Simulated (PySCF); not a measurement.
These are PySCF with PBE-D3(BJ)/def2-TZVP // M06-2X/def2-TZVP values and carry that method's errors.

```python
import json, numpy as np
from pyscf import gto, dft
from fastk import lowrank_exchange
atoms = """
Si    -0.649659     1.839193     0.526319
B     -0.040644    -0.023913     0.114382
Si     1.918321    -0.437074     0.175399
Si    -1.313059    -1.460106    -0.460540
H     -0.619268     2.531705    -0.788282
H     -2.024859     1.927310     1.065835
H      0.266974     2.557771     1.440870
H      2.137368    -0.888053     1.574916
H      2.785800     0.737137    -0.070779
H      2.328821    -1.533301    -0.731051
H     -0.826070    -2.820975    -0.137997
H     -1.364769    -1.332084    -1.940225
H     -2.687458    -1.309894     0.067104
"""
def scf(charge, spin, dm0=None):
    mol = gto.M(atom=atoms, basis='def2-tzvp', ecp={}, charge=charge, spin=spin, verbose=4, max_memory=5040)
    mf = dft.KS(mol, xc='pbe').density_fit(auxbasis="def2-universal-jkfit")
    mf.disp = 'd3bj'
    mf.grids.level = 3
    mf.conv_tol = 1e-8
    mf.max_cycle = 60
    mf.kernel(dm0)
    if not mf.converged:
        mf = mf.newton().run(mf.mo_coeff, mf.mo_occ).undo_soscf()
    return mf
mf = scf(0, 0)
lowrank_exchange(mf)  # same exchange matrices as the stock routine, built faster for response steps
e, occ = np.ravel(mf.mo_energy), np.ravel(mf.mo_occ)
ev = 27.211386245988
occupied, empty = np.sort(e[occ > 0]) * ev, np.sort(e[occ == 0]) * ev
print("highest occupied levels (eV):", np.round(occupied[-6:], 3))
print("lowest empty levels (eV):", np.round(empty[:6], 3))
res = dict(converged=bool(mf.converged), energy=mf.e_tot, dispersion=float(mf.get_dispersion()) if mf.do_disp() else 0.0, nlc=bool(mf.do_nlc()), nao=mf.mol.nao, cycles=mf.cycles,
           occupied=occupied[-8:].tolist(), empty=empty[:8].tolist(), dipole=mf.dip_moment().tolist(), s2=float(mf.spin_square()[0]),
           mulliken=mf.mulliken_pop(verbose=3)[1].tolist(), meta_lowdin=mf.mulliken_meta(verbose=3)[1].tolist())
mf.grids = dft.gen_grid.Grids(mf.mol).set(level=1).build()  # coarser grid for the response steps
for singlet, n in ((True, 6), (False, 3)):
    td = mf.TDA(); td.singlet = singlet; td.nstates = n; td.conv_tol = 1e-4; td.kernel(); td.analyze(verbose=3)
    res["singlets" if singlet else "triplets"] = dict(e=(td.e * ev).tolist(), converged=np.ravel(td.converged).tolist(), f=td.oscillator_strength().tolist() if singlet else None)
json.dump(res, open("result.json", "w"))
```

Output (fastk is a local helper that only speeds up exchange builds; the second block of atomic charges is the meta-Löwdin one):

```
nuclear repulsion = 236.045515823601
number of shells = 86
number of NR pGTOs = 307
number of NR cGTOs = 196
basis = def2-tzvp
ecp = {}

******** <class 'pyscf.df.df_jk.DFRKS'> ********
method = DFRKS
initial guess = minao
damping factor = 0
level_shift factor = 0
DIIS = <class 'pyscf.scf.diis.CDIIS'>
diis_start_cycle = 1
diis_space = 8
diis_damp = 0
SCF conv_tol = 1e-08
SCF conv_tol_grad = None
SCF max_cycles = 60
direct_scf = False
XC library pyscf.dft.libxc version 7.1.2
    S. Lehtola, C. Steigemann, M. J. T. Oliveira, and M. A. L. Marques,  SoftwareX 7, 1–5 (2018)
XC functionals = pbe
    J. P. Perdew, K. Burke, and M. Ernzerhof,  Phys. Rev. Lett. 77, 3865 (1996)
    J. P. Perdew, K. Burke, and M. Ernzerhof,  Phys. Rev. Lett. 78, 1396 (1997)
    J. P. Perdew, K. Burke, and M. Ernzerhof,  Phys. Rev. Lett. 77, 3865 (1996)
    J. P. Perdew, K. Burke, and M. Ernzerhof,  Phys. Rev. Lett. 78, 1396 (1997)
radial grids:
    Treutler-Ahlrichs [JCP 102, 346 (1995); DOI:10.1063/1.469408] (M4) radial grids

becke partition: Becke, JCP 88, 2547 (1988); DOI:10.1063/1.454033
grids dens level: 3
symmetrized grids: False
small_rho_cutoff = 0
Initial guess from minao.
tot grids = 159864
Calc dispersion correction with DFTD3.
Parameters: xc=pbe, version=d3bj, atm=False
init E= -897.94117113057
  HOMO = -0.301714419198789  LUMO = -0.189078491486001  gap/eV = 3.06498
cycle= 1 E= -898.18662382436  delta_E= -0.245  |g|= 0.253  |ddm|= 2.58
  HOMO = -0.215357936460559  LUMO = -0.112511952770454  gap/eV = 2.79858
cycle= 2 E= -898.187966849493  delta_E= -0.00134  |g|= 0.215  |ddm|= 0.569
  HOMO = -0.258642324162162  LUMO = -0.160361673906365  gap/eV = 2.67435
cycle= 3 E= -898.199177054906  delta_E= -0.0112  |g|= 0.119  |ddm|= 0.366
  HOMO = -0.249932475296049  LUMO = -0.148162816908007  gap/eV = 2.76929
cycle= 4 E= -898.204728356762  delta_E= -0.00555  |g|= 0.00702  |ddm|= 0.11
  HOMO = -0.250529007044629  LUMO = -0.148532158360918  gap/eV = 2.77548
cycle= 5 E= -898.20474134963  delta_E= -1.3e-05  |g|= 0.00314  |ddm|= 0.00882
  HOMO = -0.25035480346187  LUMO = -0.148445881119036  gap/eV = 2.77308
cycle= 6 E= -898.204745490404  delta_E= -4.14e-06  |g|= 0.00093  |ddm|= 0.00362
  HOMO = -0.250326194647598  LUMO = -0.148420143755105  gap/eV = 2.77300
cycle= 7 E= -898.204745841063  delta_E= -3.51e-07  |g|= 0.000218  |ddm|= 0.000928
  HOMO = -0.250327063693603  LUMO = -0.148417064633108  gap/eV = 2.77311
cycle= 8 E= -898.204745862575  delta_E= -2.15e-08  |g|= 3.82e-05  |ddm|= 0.000243
  HOMO = -0.250327184121065  LUMO = -0.148417673301276  gap/eV = 2.77310
cycle= 9 E= -898.20474586317  delta_E= -5.94e-10  |g|= 1.02e-05  |ddm|= 4.96e-05
  HOMO = -0.250326654073263  LUMO = -0.148417814173108  gap/eV = 2.77308
Extra cycle  E= -898.204745863146  delta_E= 2.41e-11  |g|= 1.31e-05  |ddm|= 2.52e-05
converged SCF energy = -898.204745863146
highest occupied levels (eV): [-8.771 -8.515 -8.507 -8.217 -6.854 -6.812]
lowest empty levels (eV): [-4.039 -0.327 -0.202 -0.112  0.041  0.323]
Calc dispersion correction with DFTD3.
Parameters: xc=pbe, version=d3bj, atm=False
Dipole moment(X, Y, Z, Debye): -0.01666, -0.01135,  0.05213
 ** Mulliken atomic charges  **
charge of    0Si =     -0.01984
charge of    1B =      0.18782
charge of    2Si =     -0.01955
charge of    3Si =     -0.01981
charge of    4H =     -0.00841
charge of    5H =     -0.01799
charge of    6H =     -0.01618
charge of    7H =     -0.00950
charge of    8H =     -0.01689
charge of    9H =     -0.01711
charge of   10H =     -0.01586
charge of   11H =     -0.00841
charge of   12H =     -0.01828
 ** Mulliken atomic charges  **
charge of    0Si =      0.30068
charge of    1B =     -0.35301
charge of    2Si =      0.30253
charge of    3Si =      0.30070
charge of    4H =     -0.04759
charge of    5H =     -0.06906
charge of    6H =     -0.06670
charge of    7H =     -0.04795
charge of    8H =     -0.06790
charge of    9H =     -0.06830
charge of   10H =     -0.06610
charge of   11H =     -0.04773
charge of   12H =     -0.06956
tot grids = 46664

******** <class 'pyscf.tdscf.rks.TDA'> for <class 'pyscf.df.df_jk.DFRKS'> ********
nstates = 6 singlet
deg_eia_thresh = 1.000e-03
wfnsym = None
conv_tol = 0.0001
eigh lindep = 1e-12
eigh level_shift = 0
eigh max_cycle = 100

Excitation energies (eV)
[3.03601593 3.09828168 4.2667793  4.82416019 4.83645656 4.90703117]

** Singlet excitation energies and oscillator strengths **
Excited State   1:      3.03602 eV    408.38 nm  f=0.0004
Excited State   2:      3.09828 eV    400.17 nm  f=0.0000
Excited State   3:      4.26678 eV    290.58 nm  f=0.0028
Excited State   4:      4.82416 eV    257.01 nm  f=0.0329
Excited State   5:      4.83646 eV    256.35 nm  f=0.0080
Excited State   6:      4.90703 eV    252.67 nm  f=0.1092

******** <class 'pyscf.tdscf.rks.TDA'> for <class 'pyscf.df.df_jk.DFRKS'> ********
nstates = 3 triplet
deg_eia_thresh = 1.000e-03
wfnsym = None
conv_tol = 0.0001
eigh lindep = 1e-12
eigh level_shift = 0
eigh max_cycle = 100

Excitation energies (eV)
[2.33394271 2.3772852  4.12924767]

** Triplet excitation energies and oscillator strengths **
Excited State   1:      2.33394 eV    531.22 nm  f=0.0000
Excited State   2:      2.37729 eV    521.54 nm  f=0.0000
Excited State   3:      4.12925 eV    300.26 nm  f=0.0000
```

Cost: very roughly 80 core-seconds.
